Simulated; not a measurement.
The numbers below are computed, except where a source is named.
The nuclear charge of neutral uranium is varied continuously with 92 electrons held in [Rn] 5f3 6d1 7s2. Level of theory: Dirac Kohn-Sham, BLYP, spin-unpolarised, spherical densities, point nucleus; open shells fill j = l - 1/2 first (a radial shooting solver on a logarithmic mesh with Libxc functionals). By the Hellmann-Feynman theorem dE/dZ = E(electron-nucleus)/Z, the electronic potential at the nucleus.

Z     E (hartree)  E(electron-nucleus)/Z (hartree)   HOMO  e(HOMO) (eV)  <r> HOMO (bohr)
91.8  -27926.8289                         -785.533  6d3/2        -1.130            3.419
91.9  -28005.4585                         -787.058  6d3/2        -1.725            3.307
92    -28084.2407                         -788.585  6d3/2        -2.355            3.212
92.1  -28163.1756                         -790.113  6d3/2        -3.014            3.127
92.2  -28242.2633                         -791.643  6d3/2        -3.702            3.052
92.3  -28321.5042                         -793.174  6d3/2        -4.415            2.985
92.4  -28400.8982                         -794.707  6d3/2        -5.152            2.923
92.5  -28480.4457                         -796.242  6d3/2        -5.913            2.867
92.6  -28560.1467                         -797.779  6d3/2        -6.695            2.814
92.7  -28640.0016                         -799.318  6d3/2        -7.499            2.766
92.8  -28720.0105                         -800.860  6d3/2        -8.323            2.721
92.9  -28800.1736                         -802.403  6d3/2        -9.166            2.678
93    -28880.4911                         -803.949  6d3/2       -10.028            2.638

The central difference of E at Z = 92 is -788.585 hartree, to compare with the third column; the second derivative is -15.3 hartree.

Run times: 13 timed runs behind this needed 0.32 to 0.38 s of wall time each (median 0.34 s), on one thread (processor not recorded).
